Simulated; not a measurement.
Exchange energies: the exact (Fock) value of the Kohn-Sham orbitals and density-functional approximations, in hartree. Species: Xe [Xe]; Ti4+ [Ar]; Ar [Ar]; Hs+ [Rn] 5f14 6d5 7s2; Rn3+ [Hg] 6p3. All-electron calculation, non-relativistic Kohn-Sham, PBE, spin-polarised, spherical densities, point nucleus. Program: a radial shooting solver on a logarithmic mesh with Libxc functionals. Every spin shell is full or empty, so the densities are truly spherical. Functionals are evaluated on that one density, not self-consistently.

functional,Xe,Ti4+,Ar,Hs+,Rn3+
exact,-179.029,-39.6727,-30.1460,-561.114,-386.539
LDA,-170.57,-36.781,-27.852,-542.47,-372.15
B88,-179.04,-39.664,-30.139,-561.33,-386.64
RPBE,-178.55,-39.635,-30.133,-559.74,-385.52
PW91,-178.98,-39.621,-30.110,-561.25,-386.56
PW86,-178.59,-39.800,-30.274,-558.35,-384.80
OPTX,-181.32,-39.758,-30.172,-573.63,-394.04
WC,-177.51,-39.100,-29.689,-557.99,-384.06
B86b,-178.97,-39.684,-30.164,-560.91,-386.38
G96,-179.63,-39.727,-30.171,-563.73,-388.21
revTPSS,-177.34,-39.436,-29.990,-556.13,-382.95
MS2,-177.92,-39.657,-30.157,-557.23,-383.83
TASK,-175.07,-38.537,-29.264,-552.00,-379.63
MVS,-179.13,-39.603,-30.097,-561.20,-386.71

Cost: 5 timed runs behind this took 0.19 to 0.52 s of wall time each (median 0.32 s), on one thread (processor not recorded).
